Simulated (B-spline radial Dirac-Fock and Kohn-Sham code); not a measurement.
**Core-level shifts of einsteinium with charge state**

Calculated with a radial finite-basis atomic code, using Dirac-Fock (average of configuration) total-energy differences with a finite nucleus, the Breit interaction including its frequency dependence, and self-energy and vacuum-polarisation corrections. Each ion is free and in its tabulated ground configuration. Correlation energy is missing from these numbers.

Reference: Es, [Rn] 5f11 7s2, with L1 (2s) 26796.6 eV, M2 (3p1/2) 6571.0 eV, M5 (3d5/2) 4375.1 eV, N3 (4p3/2) 1344.4 eV, O1 (5s) 443.3 eV, Kα1 (K-L3) 118009.8 eV, Kβ1 (K-M3) 133123.3 eV, Lα1 (L3-M5) 16012.1 eV. Shifts from it, in eV (a dash: the subshell is empty, belongs to an open shell averaged over j, or its hole state is left out as unreliable):

```tsv
ion	configuration	L1 (2s)	M2 (3p1/2)	M5 (3d5/2)	N3 (4p3/2)	O1 (5s)	Kα1	Kβ1	Lα1
Es⁺	[Rn] 5f11 7s1	+7.2	+7.2	+7.2	+7.2	+7.1	+0.02	+0.03	+0.02
Es²⁺	[Rn] 5f11	+15.4	+15.4	+15.4	+15.4	+15.3	+0.08	+0.13	+0.04
Es³⁺	[Rn] 5f10	?	?	?	?	?	?	?	?
Es⁴⁺	[Rn] 5f9	+52.2	+52.9	+52.9	+52.7	+52.1	-0.77	-1.44	-0.60
Es⁵⁺	[Rn] 5f8	+73.0	+74.0	+74.0	+73.7	+72.6	-1.27	-2.34	-0.96
```

Problem. Give the missing shifts for Es³⁺.

Solution. L1 (2s) +33.0, M2 (3p1/2) +33.3, M5 (3d5/2) +33.3, N3 (4p3/2) +33.2, O1 (5s) +33.0, Kα1 -0.32, Kβ1 -0.61, Lα1 -0.26 (eV).

Over this range L1 (2s) moves by +73.0 eV and Kα1 by -1.3 eV: a line is a difference of two levels that shift in the same direction.
